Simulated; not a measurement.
All-electron atom: neutral molybdenum in [Kr] 4d5 5s1. Calculated with a radial shooting solver on a logarithmic mesh with Libxc functionals: non-relativistic Kohn-Sham, exchange-only LDA, spin-polarised, spherical densities, point nucleus; open shells are filled with parallel spins first (spin-orbit coupling, left out, can overturn this in heavy ions); relativity is left out, which matters for an element this heavy.

Normalised radial functions P(r) = r R(r), r in bohr:

```
   r/bohr * 3d down, o 5s down (the largest magnitude, 1.57, reaches the edge; | marks zero, & curves that meet)
 0.001192                             &
 0.001895                             &
 0.003039                             &
 0.004833                             &
 0.007747                             *o
  0.01232                             *o
   0.0196                             *o
  0.03142                             |&
  0.04997                             o *
  0.07947                            o|    *
   0.1274                            o|           *
   0.2026                             o                     *
   0.3249                             | o                        *
   0.5167                             o                    *
   0.8217                          o  |       *
    1.317                            o|*
    2.095                             *    o
    3.332                             *       o
    5.342                             *     o
    8.496                             *   o
    13.62                             * o
    21.66                             &
```

3d down: eigenvalue -222.22 eV, 0 radial nodes, <r> = 0.415 bohr, 90 % of the charge inside 0.663 bohr. 5s down (empty): eigenvalue -0.338 eV, 4 radial nodes at r = 0.0469, 0.185, 0.513, 1.38 bohr, <r> = 5.58 bohr, 90 % of the charge inside 9.84 bohr.

Run time: the calculation behind this took 0.28 s (wall time) on one thread (processor not recorded).
